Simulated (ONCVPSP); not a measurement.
**berkelium: ONCV pseudisation with BLYP, scalar-relativistic reference atom.**

ONCVPSP 4.0.1 input, shortened (lines: element, Z, core and valence counts, functional; n l f; lmax; l rc ep ncon nbas qcut; lloc lpopt rc5 dvloc0; l nproj debl; icmod fcfact rcfact), BLYP, scalar-relativistic:

```
  Bk 97.00   14    3  -106131      upf
    1    0    2.00
    2    0    2.00
    2    1    6.00
    3    0    2.00
    3    1    6.00
    3    2   10.00
    4    0    2.00
    4    1    6.00
    4    2   10.00
    4    3   14.00
    5    0    2.00
    5    1    6.00
    5    2   10.00
    6    0    2.00
    5    3    9.00
    6    1    6.00
    7    0    1.00
    3
    0    2.45    0.00    5    9    2.10
    1    2.40    0.00    5   10    5.40
    2    1.90    0.07    3    6    4.20
    3    1.20    0.00    4    8   12.40
    4    2    0.95    0.00
    0    1    3.20
    1    2    1.80
    2    1    1.60
    3    2    3.00
    1    0.35    0.00
```

All-electron outer shells of the reference configuration (BLYP, scalar-relativistic, ld1.x):

```json
{"shell": "6p", "level (eV)": "-30.11", "outermost node (bohr)": "0.80", "outermost maximum (bohr)": "1.47"}
{"shell": "5f", "level (eV)": "-9.90", "outermost node (bohr)": "0.39", "outermost maximum (bohr)": "0.89"}
{"shell": "7s", "level (eV)": "-9.31", "outermost node (bohr)": "1.59", "outermost maximum (bohr)": "3.16"}
```

(1) Does this generation succeed?

Answers

(1) No. ONCVPSP 4.0.1 stopped with "optimize: ERROR ps0norm > uunorm, code will stop": the continuity conditions at rc already need more norm inside rc than the all-electron wave has, so norm conservation cannot be met. It happened in the s channel.

Timing: the ONCVPSP run behind this lasted 0.58 s of wall time on one thread (processor not recorded).
